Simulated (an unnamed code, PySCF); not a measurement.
C₃H₈OSi₂, SMILES CO[Si@@H]1C=C[SiH2]1. Atoms are numbered in the order given.

```xyz
14

C      2.9614    -0.4088     0.2098
O      1.7433     0.2986     0.1806
Si     0.2219    -0.3606     0.3645
C     -0.7106    -0.9161    -1.1847
C     -1.8274    -0.1412    -1.1913
Si    -1.6320     1.0669     0.2624
H      3.7805     0.2984     0.4159
H      3.1690    -0.8995    -0.7591
H      2.9720    -1.1869     0.9969
H      0.3207    -1.4330     1.4076
H     -0.5200    -1.6947    -1.9359
H     -2.6320    -0.2546    -1.9307
H     -2.7182     1.0418     1.2896
H     -1.4202     2.4876    -0.1462
```
Charge 0, spin multiplicity 1.

The structure is a stationary point at B3LYP-D3(BJ)/def2-SVP. The structure was generated by enumeration; whether it is a known compound was not checked. The values are those of a single conformer.

Two levels are set side by side: PBE-D3(BJ)/def2-SVP (unnamed code) and B3LYP-D3(BJ)/def2-SVP (unnamed code). Each level has its own optimised geometry; the coordinates shown are those of the second. Frequencies come from the Hessian of PySCF at each geometry. Differences are taken from unrounded values.

```tsv
quantity	B3LYP-D3(BJ)	PBE-D3(BJ)	PBE-D3(BJ) minus B3LYP-D3(BJ)
mean bond length (Å)	1.469	1.478	0.009
bond C1–O2 (Å)	1.409	1.414	0.005
bond O2–Si3 (Å)	1.668	1.682	0.014
bond Si3–C4 (Å)	1.892	1.897	0.005
bond Si3–Si6 (Å)	2.342	2.347	0.005
bond C4–C5 (Å)	1.359	1.368	0.008
bond C5–Si6 (Å)	1.900	1.905	0.004
bond C1–H7 (Å)	1.102	1.110	0.008
bond C1–H8 (Å)	1.106	1.114	0.008
bond C1–H9 (Å)	1.107	1.116	0.009
bond Si3–H10 (Å)	1.499	1.514	0.015
bond C4–H11 (Å)	1.099	1.107	0.008
bond C5–H12 (Å)	1.099	1.107	0.008
bond Si6–H13 (Å)	1.495	1.509	0.014
bond Si6–H14 (Å)	1.493	1.507	0.014
highest harmonic wavenumber (cm⁻¹)	3135	3071	-65
mean harmonic wavenumber (cm⁻¹)	1221	1185	-37
zero-point energy (kcal/mol)	62.86	60.97	-1.89
```

GGA bonds tend to be longer and softer than those of functionals with exact exchange. Differences between two approximate levels are no errors against the true value.
